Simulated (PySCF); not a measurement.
Species: CH7GeNS.
SMILES with atom numbers: `[NH2:1][CH2:2][GeH2:3][SH:4]` (hydrogens: H5, H6 on N1; H7, H8 on C2; H9, H10 on Ge3; H11 on S4)

Geometry (GFN2-xTB, Å), atoms numbered from 1 in this order:
```xyz
11
CH7GeNS angstrom
N     -1.073    0.994    0.126
C     -0.828   -0.378   -0.298
Ge     1.064   -0.827    0.168
S      2.327    0.861   -0.452
H     -1.983    1.314   -0.193
H     -1.076    1.043    1.141
H     -1.519   -1.109    0.140
H     -0.943   -0.427   -1.383
H      1.556   -2.098   -0.485
H      1.199   -1.048    1.665
H      1.282    1.677   -0.455
```

Vertical excitations from PySCF (density fitting, frozen core in the response, grid level 2 and gas phase unless stated; continuum runs use non-equilibrium linear response for the excitations) on a GFN2-xTB geometry. Reference run:

```
                              settings    S1, eV (f)    S2, eV (f)    S3, eV (f)    S4, eV (f)    S5, eV (f)    S6, eV (f)  T1, eV (Tamm–Dancoff)  mean α (au)
PBE0/def2-SVPD, full TDDFT, 6 singlets  5.75 (0.025)  6.09 (0.004)  6.20 (0.006)  6.33 (0.005)  6.50 (0.010)  6.96 (0.101)                   5.33         74.9
```

Question: What do these settings give: B97-D/def2-SVPD, fitting basis def2-universal-jkfit, TDA, 3 singlets?

Answer: 
| settings | S1, eV (f) | S2, eV (f) | S3, eV (f) | S4, eV (f) | S5, eV (f) | S6, eV (f) | T1, eV (Tamm–Dancoff) | mean α (au) |
| --- | --- | --- | --- | --- | --- | --- | --- | --- |
| B97-D/def2-SVPD, fitting basis def2-universal-jkfit, TDA, 3 singlets | 5.27 (0.019) | 5.40 (0.005) | 5.50 (0.008) | – | – | – | – | 77.7 |

S1 moves by -0.48 eV; functional and response scheme change together, so the shift can't be laid on one. States are counted by energy in each run and needn't keep their character from row to row.

Question: Which orbital pairs make up S1 in each run, and how does it sit against the orbital gap?

Answer: 
```csv
settings,S1 configurations (weight),S1 (eV),orbital gap (eV),S1 − gap (eV)
"PBE0/def2-SVPD, full TDDFT, 6 singlets",H→L 0.90,5.75,7.11,-1.36
"B97-D/def2-SVPD, fitting basis def2-universal-jkfit, TDA, 3 singlets",H→L 0.95,5.27,5.14,+0.13
```

 The PBE0/def2-SVPD calculation is non-relativistic and has no spin–orbit coupling, an omission that weighs most on germanium.

One conformer stands for the species.

Timing: of two timed runs behind this (inputs of 11 atoms), the shorter needed 14 s of wall time and the longer 15 s, on one thread of Intel Xeon 6975P-C. For example: TDDFT PBE0/def2-SVPD, 14 s. The hosts were shared with other jobs, which can slow a run.
